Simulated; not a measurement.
Program: an electronic-structure code.

The input (input.yaml):

```yaml
crystal:
  periodic: [false, false, false]
  atoms:
    - { symbol: Ge, position_ang: [0.344153, 0.0, -0.096268] }
    - { symbol: Cl, position_ang: [0.292003, 0.0, 2.080218] }
    - { symbol: H, position_ang: [1.814915, 0.0, -0.556128] }
    - { symbol: Cl, position_ang: [-0.685614, 1.756087, -0.785568] }
    - { symbol: Cl, position_ang: [-0.685614, -1.756087, -0.785568] }
    - { symbol: Br, position_ang: [-3.54741, 0.0, 1.623418] }
    - { symbol: H, position_ang: [-2.179935, 0.0, 2.081994] }
basis:
  gaussian: { orbitals: def2-SVP }
hamiltonian:
  xc: pbe
  dispersion: d4
neb:
  order_check: false
  images: 5
  f_tol: 0.03
  max_iterations: 8
  final_atoms:
    - { symbol: Ge, position_ang: [-0.62543526, 0.0, -0.45067512] }
    - { symbol: Cl, position_ang: [0.23951715, 0.0, 3.3129023] }
    - { symbol: H, position_ang: [0.58800117, 0.0, 0.49721365] }
    - { symbol: Cl, position_ang: [-0.65205604, 1.753258, -1.70616067] }
    - { symbol: Cl, position_ang: [-0.65205604, -1.753258, -1.70616067] }
    - { symbol: Br, position_ang: [-2.58268918, 0.0, 0.81549274] }
  initial_path: idpp
```

Run as:

```bash
$ dft run input.yaml --threads 4 --pin off --max-ram 5120MiB --backend cpu --events-out ev --progress --plain --runs-dir out
```

What does the program answer?

The program refused the input.

```
Error: invalid value for `neb.final_atoms`: lists 6 atoms but crystal.atoms has 7 — the final endpoint must contain the same atoms in the same order
```

Run time: the PBE-D4/def2-SVP path search behind this (7 atoms in its input) lasted 0.02 s of wall time on 4 threads of AMD EPYC 9R45 (Zen 5). The host was shared, and the program was a development build.
